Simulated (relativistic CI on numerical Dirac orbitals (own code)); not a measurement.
**Pa⁴⁺: M4,5 absorption edge**

Computed with this model: Dirac-Coulomb-Breit CI, separate exchange-only KLI orbitals for each configuration, model QED, multiplet model of core-to-valence dipole absorption, unscaled Slater integrals; configurations [Rn] 5f → [Ar] 3d9 4s2 4p6 4d10 4f14 5s2 5p6 5d10 5f2 6s2 6p6; 80 K; Lorentzian 1.8 eV and Gaussian 0.5 eV FWHM. Energies are those of the free ion, without screening or charge transfer. The branching ratio is the share of the lower-energy edge in the whole absorption, uncertain by about 0.02 where the edges overlap. S is read from ⟨S²⟩ = S(S + 1).

Field parameters in Wybourne normalisation; cubic f-shell fields have B⁴₄ = √(5/14) B⁴₀ and B⁶₄ = −√(7/2) B⁶₀. The field is a parameter set, without covalency.

Computed curve for D3d, B20 = 7170, B40 = -6410, B43 = -1960, B60 = -1920, B63 = 630, B66 = -1150 cm⁻¹, scaled to 100 at the maximum (points under 2 are left out and the grid is thinned):

(Energy (eV), Intensity): (3438.25, 2.1), (3438.75, 2.4), (3439.25, 2.8), (3439.75, 3.3), (3440.00, 3.6), (3440.50, 4.3), (3441.00, 5.4), (3441.50, 6.9), (3442.00, 9.2), (3442.50, 12.7), (3442.75, 15.1), (3443.25, 21.5), (3443.75, 30.6), (3444.25, 44.4), (3444.75, 64.1), (3445.25, 87.1), (3445.75, 100.0), (3446.00, 99.6), (3446.50, 85.9), (3447.00, 61.9), (3447.50, 39.6), (3448.00, 24.9), (3448.50, 16.5), (3448.75, 13.8), (3449.25, 10.0), (3449.75, 7.7), (3450.25, 6.0), (3450.75, 4.8), (3451.25, 3.9), (3451.75, 3.3), (3452.00, 3.0), (3452.50, 2.6), (3453.00, 2.2), (3605.50, 2.0), (3606.00, 2.4), (3606.50, 3.0), (3607.00, 3.8), (3607.25, 4.3), (3607.75, 5.8), (3608.25, 8.1), (3608.75, 12.0), (3609.25, 19.1), (3609.75, 30.8), (3610.00, 37.7), (3610.50, 48.8), (3611.00, 52.3), (3611.50, 47.2), (3612.00, 36.5), (3612.50, 27.4), (3613.00, 20.5), (3613.25, 17.3), (3613.75, 11.8), (3614.25, 8.1), (3614.75, 5.7), (3615.25, 4.3), (3615.75, 3.5), (3616.00, 3.3), (3616.50, 3.0), (3617.00, 2.7), (3617.50, 2.2)

The ground state has S = 0.50, and the centroid lies at 3504.39 eV.
